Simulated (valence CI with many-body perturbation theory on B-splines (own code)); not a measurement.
## Rn²¹⁺: magnetic and hyperfine properties of the levels

Computed by relativistic CI+MBPT: five valence electrons over a frozen Dirac-Fock core [Kr] 4d10 4f14, radial functions for each j: 11 s, 11 p, 10 d, 8 f, 5 g, 2 h, with the one-electron correlation potential Σ1, the two-electron term Σ2, the three-electron term Σ3, Breit, model QED; selected CI, second order for the rest, scaled by the run's own slope (own B-spline code, finite nucleus).

No measured spectrum was set against this ion. As an estimate, levels hold to about 250 cm⁻¹ or 0.2 % of their energy and the worst to 1 %, as in measured heavy ions of charge 2 to 7; those with d or f electrons hold less well. The list stops below the first excitations out of the core.

A/g_I is the dipole constant over the nuclear g factor μ/I (μ in nuclear magnetons, uniformly magnetised nucleus), B/Q the quadrupole constant per barn. Both hold the static response of the core; the bare values leave it out. Large factors of s and p1/2 electrons are usually good to 5 to 10 %; those of open d and f shells near neutrality can be off by tens of per cent, and small factors of p3/2, d and f electrons come from cancelling terms and can be off by a factor of two or in sign, in half-filled shells by more. B is blank for J = 1/2, where it vanishes, and for nearly pure S terms. Energies count from the lowest level.

Levels are named by their leading jj configuration (3d3/2^4 stands for four electrons in 3d with j = 3/2), which in mixed levels can hold well under half, so a name can repeat and another be missing.

```tsv
Level	E (cm⁻¹)	g	A/g_I (MHz)	A/g_I bare	B/Q (MHz/b)	B/Q bare
(5s^2 5p1/2^2 5p3/2) J=3/2	0	1.375	18600	16700	38600	36200
(5s^2 5p1/2 5p3/2^2) J=3/2	309970	1.454	-23100	-23200	6580	6210
(5s^2 5p1/2 5p3/2^2) J=5/2	333040	1.199	62600	59200	-114	-90.7
(5s^2 5p1/2 5p3/2^2) J=1/2	362260	0.663	235000	225000		
(5s^2 5p3/2^3) J=3/2	676790	1.302	20200	18400	-45400	-42600
(5s^2 5p1/2^2 5d3/2) J=3/2	677960	0.804	4260	3990	3590	2830
```

Time and hardware: a run of the calculation behind this took 2.3 min on one thread of Arm Neoverse V1. The host was shared, so the time is rough.
